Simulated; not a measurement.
Ionisation ladder of nickel, from Ni VII to Ni XVI. Each ion is in the ground configuration listed by NIST, and IE = E(next ion) - E(this ion). Method: non-relativistic Kohn-Sham, SCAN, spin-polarised, spherical densities, point nucleus; open shells are filled with parallel spins first; meta-GGA in the generalised Kohn-Sham scheme; computed with a radial shooting solver on a logarithmic mesh with Libxc functionals.

species	configuration	E (hartree)	IE, Delta-SCF (eV)	IE, NIST (eV)	kind	error (eV)
Ni VII	[Ar] 3d4	-1497.31157	135.43	132	theory	+3.4
Ni VIII	[Ar] 3d3	-1492.33480	163.54	162	theory	+1.5
Ni IX	[Ar] 3d2	-1486.32474	193.17	193.2	semi-emp.	0.0
Ni X	[Ar] 3d1	-1479.22602	224.05	224.7	semi-emp.	-0.6
Ni XI	[Ar]	-1470.99219	320.78	320	semi-emp.	+1.3
Ni XII	[Ne] 3s2 3p5	-1459.20378	351.60	351.6	semi-emp.	0.0
Ni XIII	[Ne] 3s2 3p4	-1446.28289	382.13	384.5	semi-emp.	-2.4
Ni XIV	[Ne] 3s2 3p3	-1432.23978	427.47	429	semi-emp.	-1.8
Ni XV	[Ne] 3s2 3p2	-1416.53065	460.97	463	semi-emp.	-1.8
Ni XVI	[Ne] 3s2 3p1	-1399.59032	494.12	495	semi-emp.	-1.3

Reference values: NIST Atomic Spectra Database (exp. = measured, semi-emp. = semi-empirical, theory = theoretical value adopted there). Errors are taken from the NIST values before rounding. The ionisation energy per charge of the ion left behind rises most, in proportion, at Ni XI ([Ar]), from 22.405 to 29.162 eV. Against the entries that are not theoretical the mean signed error is -0.2 % and the largest -0.6 %. Open shells are spherical and high-spin; term and fine-structure splittings are not resolved.

Run times: 11 timed runs behind this took 0.09 to 2.6 s of wall time each (median 0.12 s), on one thread (processor not recorded).
